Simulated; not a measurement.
Single points on C12H8BrI (relaxed from a model of dibenziodolium bromide, whose bonding it doesn't keep).

```yaml
crystal:
  periodic: [false, false, false]
  atoms:
    - {symbol: Br, position_ang: [-2.658518, -1.189524, -0.125342]}
    - {symbol: C, position_ang: [-0.545814, 3.218090, -1.471505]}
    - {symbol: C, position_ang: [-0.079719, 2.158076, -2.263472]}
    - {symbol: C, position_ang: [0.140459, 0.900985, -1.684987]}
    - {symbol: C, position_ang: [-0.099192, 0.673919, -0.313233]}
    - {symbol: C, position_ang: [-0.557634, 1.759432, 0.465014]}
    - {symbol: C, position_ang: [-0.785302, 3.022545, -0.102938]}
    - {symbol: I, position_ang: [-0.916088, 1.504557, 2.542032]}
    - {symbol: C, position_ang: [-0.887750, -1.624930, 0.421976]}
    - {symbol: C, position_ang: [-0.646593, -2.888799, 0.981488]}
    - {symbol: C, position_ang: [0.652370, -3.226481, 1.388133]}
    - {symbol: C, position_ang: [1.701429, -2.308133, 1.229601]}
    - {symbol: C, position_ang: [1.445679, -1.047664, 0.672841]}
    - {symbol: C, position_ang: [0.147021, -0.676706, 0.267417]}
    - {symbol: H, position_ang: [-0.722999, 4.209842, -1.915570]}
    - {symbol: H, position_ang: [0.109971, 2.308741, -3.337040]}
    - {symbol: H, position_ang: [0.496464, 0.060292, -2.300112]}
    - {symbol: H, position_ang: [-1.141286, 3.852601, 0.524059]}
    - {symbol: H, position_ang: [-1.476013, -3.601551, 1.093213]}
    - {symbol: H, position_ang: [0.842176, -4.218683, 1.825717]}
    - {symbol: H, position_ang: [2.722038, -2.571202, 1.546211]}
    - {symbol: H, position_ang: [2.259303, -0.315415, 0.556487]}
basis:
  gaussian: {orbitals: def2-SVP, initial_orbitals: start.molden}
correlation: {method: mp2}
scf: {omitted_lower_state_checks: [starts]}
output: {orbitals: {seedname: orbitals}}
```

The file start.molden holds the orbitals of an earlier run on this structure, at another level or in another basis.

```sh
$ dft run in.yaml --threads 4 --pin off --events-out ev --progress --plain --max-ram 6963MiB
```

Output, abridged:

```
Functional definition: HF
2813 factors; integrals over basis functions are off by at most 1.3e-3 eV
mean field evaluation 1: about -90543.1361 eV, gradient 3.8e1 eV
mean field evaluation 2: about -90544.8727 eV, gradient 1.7e0 eV
mean field evaluation 4: about -90545.2516 eV, gradient 8.1e-1 eV
mean field evaluation 8: about -90545.2539 eV, gradient 1.2e-4 eV
mean field -90545.25392562 eV, -3327.4767079891 hartree, gradient 2.3e-6 eV, S^2 0.000000; 0 other end points of the search recorded, 0 dependent functions left out; unrestricted orbitals would lower it
25 core orbitals not correlated: weight in the atoms' cores, before any rotation towards them, 1.000 or more for the frozen orbitals, at most 0.000 for the correlated occupied ones
reference -90545.25392562 eV, -3327.4767079891 hartree; 45, 45 occupied and 196, 196 virtual orbitals, 2813 factors
second order -52.22886114 eV of doubles, -0.00000000 eV of singles
Total energy: -90597.48278676 eV, -3329.3960832341 hartree
Checks for a lower state left out: starts
```

Run time 6 s (4 threads of AMD EPYC 9R45 on a shared host), peak host memory 1.3 GiB.

The first input with `gaussian: {orbitals: STO-3G}`, `hamiltonian: {xc: hf}` and without the key `correlation` (abridged; 0.9 s):

```
Functional definition: HF
mean field -268000.82300358 eV, -9848.8485878993 hartree, gradient 3.6e-5 eV, S^2 0.000000
Total energy: -268000.82300358 eV, -9848.8485878993 hartree
Checks for a lower state left out: starts
```

The first input with `hamiltonian: {xc: pbe, dispersion: d4}` and without the key `correlation` (abridged; 2.1 s):

```
Functional definition: PBE
mean field -90677.10311452 eV, -3332.3220763106 hartree, gradient 2.0e-5 eV, S^2 0.000000
Total energy: -90678.12029816 eV, -3332.3594571199 hartree
Checks for a lower state left out: starts
```

First input, but with `gaussian: {orbitals: def2-TZVP, initial_orbitals: start.molden}`, `hamiltonian: {xc: pbe, dispersion: d4}`, `output: {forces: true, orbitals: {seedname: orbitals}}` and without the key `correlation` (abridged; 6.5 s):

```
Functional definition: PBE
mean field -90698.99793600 eV, -3333.1266961591 hartree, gradient 1.1e-5 eV, S^2 0.000000
Total energy: -90700.01513157 eV, -3333.1640774068 hartree
Atom 0 force     0.011851    -0.020437     0.004666 eV/Å
Atom 1 force     0.010177    -0.036141     0.019511 eV/Å
Atom 2 force    -0.013392    -0.011981     0.050075 eV/Å
Atom 3 force    -0.023185     0.031545     0.037110 eV/Å
Atom 4 force    -0.020772     0.195132    -0.030100 eV/Å
Atom 5 force     0.024695    -0.000370    -0.173516 eV/Å
Atom 6 force     0.043902    -0.042503    -0.014713 eV/Å
Atom 7 force     0.043129     0.032013    -0.241912 eV/Å
Atom 8 force     0.374195    -0.067895     0.137461 eV/Å
Atom 9 force     0.026106     0.054367    -0.032476 eV/Å
Atom 10 force    -0.008216     0.034030    -0.036391 eV/Å
Atom 11 force    -0.048173     0.026401    -0.008989 eV/Å
Atom 12 force    -0.044583    -0.030157     0.016713 eV/Å
Atom 13 force    -0.019102    -0.183845     0.052746 eV/Å
Atom 14 force     0.047981    -0.291304     0.131302 eV/Å
Atom 15 force    -0.053317    -0.045014     0.315056 eV/Å
Atom 16 force    -0.099707     0.237202     0.176023 eV/Å
Atom 17 force     0.098208    -0.251868    -0.181207 eV/Å
Atom 18 force     0.243023     0.206008    -0.031322 eV/Å
Atom 19 force    -0.060662     0.294205    -0.123357 eV/Å
Atom 20 force    -0.298970     0.077211    -0.097307 eV/Å
Atom 21 force    -0.233187    -0.206600     0.030626 eV/Å
Dipole moment:     0.320201    -0.051277    -0.190818 e Å
Checks for a lower state left out: starts
```

As the first input, with `gaussian: {orbitals: def2-TZVP, initial_orbitals: start.molden}`, `hamiltonian: {xc: pbe0, dispersion: d4}`, `output: {forces: true, orbitals: {seedname: orbitals}}` and without the key `correlation` (abridged; 19 s):

```
Functional definition: PBE0
the host lacks memory for fits, so the integrals are decomposed
mean field -90703.08836797 eV, -3333.2770167614 hartree, gradient 3.4e-5 eV, S^2 0.000000
Total energy: -90703.97624691 eV, -3333.3096457107 hartree
Atom 0 force     0.374317    -0.112862     0.119546 eV/Å
Atom 1 force     0.044312    -0.223248     0.114827 eV/Å
Atom 2 force    -0.054797    -0.041071     0.271791 eV/Å
Atom 3 force    -0.097094     0.153650     0.182104 eV/Å
Atom 4 force    -0.062644     0.475594    -0.154166 eV/Å
Atom 5 force     0.052468    -0.014159    -0.302991 eV/Å
Atom 6 force     0.123324    -0.218739    -0.134011 eV/Å
Atom 7 force     0.101720     0.079515    -0.596098 eV/Å
Atom 8 force     0.505922    -0.066277     0.173076 eV/Å
Atom 9 force     0.175653     0.215910    -0.068412 eV/Å
Atom 10 force    -0.051046     0.224954    -0.128118 eV/Å
Atom 11 force    -0.260059     0.079980    -0.070900 eV/Å
Atom 12 force    -0.221792    -0.133020     0.034266 eV/Å
Atom 13 force     0.016457    -0.465236     0.159947 eV/Å
Atom 14 force     0.092175    -0.535062     0.235773 eV/Å
Atom 15 force    -0.099808    -0.081482     0.577023 eV/Å
Atom 16 force    -0.185879     0.443722     0.321138 eV/Å
Atom 17 force     0.183876    -0.456767    -0.331655 eV/Å
Atom 18 force     0.443138     0.382332    -0.059476 eV/Å
Atom 19 force    -0.104166     0.537639    -0.229298 eV/Å
Atom 20 force    -0.548075     0.141105    -0.174518 eV/Å
Atom 21 force    -0.428000    -0.386478     0.060153 eV/Å
Dipole moment:     0.344861    -0.054042    -0.201624 e Å
Checks for a lower state left out: starts
```

First input, but with `gaussian: {orbitals: def2-TZVP, initial_orbitals: start.molden}`, `hamiltonian: {xc: r2scan, dispersion: d4}` and without the key `correlation` (abridged; 8 s):

```
Functional definition: r2SCAN
mean field -90721.54340662 eV, -3333.9552269226 hartree, gradient 1.6e-5 eV, S^2 0.000000
Total energy: -90721.82705120 eV, -3333.9656506687 hartree
Checks for a lower state left out: starts
```

First input, but with `hamiltonian: {xc: pbe0, dispersion: d4}` and without the key `correlation` (abridged; 4.2 s):

```
Functional definition: PBE0
mean field -90681.34441237 eV, -3332.4779411316 hartree, gradient 4.9e-5 eV, S^2 0.000000
Total energy: -90682.23228643 eV, -3332.5105699015 hartree
Checks for a lower state left out: starts
```

Geometry: PBE-D4/def2-SVP.

In the def2 sets I takes a core potential, while STO-3G treats all electrons; there is no spin–orbit coupling. Correlated methods freeze 25 core orbitals; core or outer-core shells of Br, I are correlated, in sets that lack core-valence functions. At MP2/def2-SVP the restricted singlet (for correlated methods, its reference) is unstable: a solution with broken spin symmetry lies lower. The restricted singlet is unstable towards broken spin symmetry in Hartree–Fock (as tested in another run); at HF/STO-3G this wasn't settled.
